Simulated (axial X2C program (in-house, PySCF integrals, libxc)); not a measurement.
# Potential curves of AtS, with spin–orbit coupling

Computed with an axial X2C code built on PySCF integrals. Two-component (2c) means X2C with spin–orbit coupling and atomic mean-field two-electron Coulomb and Gaunt terms. Basis: At dyall-cv3z [12s14p10d5f1g], S dyall-av3z [9s8p3d2f] (cores contracted in-house); Gaussian nuclei, density fitting, unrestricted open shells. Masses: At 209.987 u, S 31.972 u.

State: Ω = 3/2 (⟨Sz⟩ = 0.51, ⟨Lz⟩ = 0.99 at PW91). Energies in eV from the fragments at the same level (At + S). Fits are polynomials in 1 − R0/R over 0.85 to 1.23 times the lowest point R0.

| R (Å) | PW91 | PBE0 |
| --- | --- | --- |
| 2.0993 | -1.1301 | -0.8995 |
| 2.1958 | -1.8214 | -1.5448 |
| 2.2682 | -2.1252 | -1.8141 |
| 2.3406 | -2.2949 | -1.9501 |
| 2.4130 | -2.3638 | -1.9867 |
| 2.4975 | -2.3515 | -1.9395 |
| 2.5819 | -2.2694 | -1.8261 |
| 2.6905 | -2.0976 | -1.6208 |
| 2.8232 | -1.8334 | -1.3279 |
| 3.0162 | -1.4195 | -0.9009 |

Occupations by symmetry block were frozen at the best pattern of an incomplete PBE0 search. De is counted from the lowest determinant-based energies of the atoms at the same level, without counterpoise correction. Density functionals use the spin component along the axis (collinear). The 2c atoms are single determinants rather than J levels; their spin–orbit lowering is only partly caught, and De is too large by that part. This holds for PW91, PBE0. Without a current term, density functionals place determinants with orbital angular momentum somewhat too high. Other states lie close and PBE0, whose exact exchange favours high spin, may order them wrongly; the determinant shown need not be the ground state. The nearest other 2c determinant of the search, Ω = 1/2, lies 0.52 eV up at the distance of the search.

(1) Fit the PW91 curve near its minimum: give the equilibrium distance, the harmonic wavenumber and the well depth.

(2) What are Re, ωe and De at the PBE0 level?

Answers

(1) At PW91, 2c: Re = 2.442 Å, ωe ≈ 349 cm⁻¹, De = 2.37 eV to At + S; Be follows as 0.102 cm⁻¹.

(2) At PBE0, 2c: Re = 2.410 Å, ωe ≈ 370 cm⁻¹, De = 1.99 eV to At + S; Be follows as 0.105 cm⁻¹.

Run times: of two timed runs behind this (inputs of 2 atoms), the shorter took 3.8 s of wall time and the longer 12 s, on one thread of Arm Neoverse V1. The hosts were shared, so the times are rough.
